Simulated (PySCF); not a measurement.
# HOMO energy and vertical ionisation energy

ωB97X-D3(BJ)/ma-def2-TZVP single points (PySCF) on relaxed neutral molecules. The ionisation energy is the difference of two SCF energies at the neutral's structure.

| molecule | −ε(HOMO) / eV | vertical ionisation energy / eV |
| --- | --- | --- |
| tropone, `O=c1cccccc1` (C7H6O) | 9.03 | 8.80 |
| `O=C1CCC1` (C4H6O) | 9.66 | 9.58 |
| diketocyclobutene, `O=c1ccc1=O` (C4H2O2) | 9.87 | 9.94 |
| `O=CC=O` (C2H2O2) | 10.43 | ? |
| `O=C(O)C1CC1` (C4H6O2) | 10.48 | 10.43 |
| `O=C(O)C(=O)O` (C2H2O4) | 10.86 | 11.03 |
| formic acid, `O=CO` (CH2O2) | 11.18 | 11.50 |

Task: Fit a straight line to the complete rows and predict the ionisation energy of glyoxal, `O=CC=O` (C2H2O2).

Result: IE = -2.181 + 1.217·(−ε) (6 points, rms 0.08 eV, correlation 0.996). At 10.43 this gives 10.51 eV; the calculation itself gave 10.74 eV, so the fit is off by 0.23.

(glyoxal) Run with `OMP_NUM_THREADS=1 python redox_run.py task.json out` on 1 thread of Arm Neoverse V2, a shared host. Structures, frequencies and single points: 4 min of wall time.
